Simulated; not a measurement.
`CO[SiH2][GeH3]` + `[NH2][AlH2]` → `[AlH2][NH][SiH2][GeH3]` + CH₃OH  (ligand exchange at the Si–O bond)

Program: an electronic-structure code. Geometries: PBE0-D4/def2-TZVP. ΔE: electronic, gas phase. CCSD(T)/CBS is the MP2 limit (def2-TZVPP, def2-QZVPP) plus CCSD(T) − MP2 in def2-TZVPP, frozen cores. This one scheme is used for every species. Functionals use def2-TZVPP. HSE06 is defined as in plane-wave codes. For Ge outer-core shells are correlated without core-valence functions, which leaves a few kJ/mol of doubt a bond. Scalar relativity is left out up to krypton. One conformer a species, not always the lowest.

Q: Is it downhill or uphill in electronic energy at CCSD(T)/CBS, and by how much? (Best estimate.)

A: the program gave: Uphill: ΔE = +7.6 kcal/mol.

Q: What do these levels give: BLYP-D4, r2SCAN0-D4, HSE06-D4, PBE-QIDH, revPBE, r2SCANh? (An estimate is asked.)

A: the program gave: BLYP-D4 8.7, r2SCAN0-D4 7.9, HSE06-D4 6.9, PBE-QIDH 7.3, revPBE 7.3, r2SCANh 8.2 kcal/mol.

Largest T1 diagnostic among the species: 0.012.

At CCSD(T), def2-SVP lies −1.0 kcal/mol from the extrapolated value and def2-TZVPP −0.1 kcal/mol. Leaving LDA and LC-ωPBE aside and taking each functional with its dispersion term where it has one, the values, not all of them listed here, spread over 2.1 kcal/mol, from HSE06-D4 to CAM-B3LYP-D4. In def2-TZVPP, CCSD(T) changes the Hartree–Fock value by −1.6 kcal/mol (the triples alone add −0.2 kcal/mol) and MP2 changes it by −1.6 kcal/mol.

Wall-clock times of runs on species here (6 to 12 atoms): BLYP-D4/def2-TZVPP single point (4 runs), 1.2 to 2.6 s each; CCSD(T)/def2-SVP single point (4 runs), 0.55 to 8.5 s each; PBE0-D4/def2-TZVP relaxation (4 runs), 6 to 44 s each; PBE0-D4/def2-TZVP vibrational analysis (4 runs), 29 s to 3.2 min each. They ran on 2 to 4 threads of Arm Neoverse V1 or Intel Xeon Platinum 8488C (where recorded). Some hosts were shared, so the times are rough. The program was a development build.
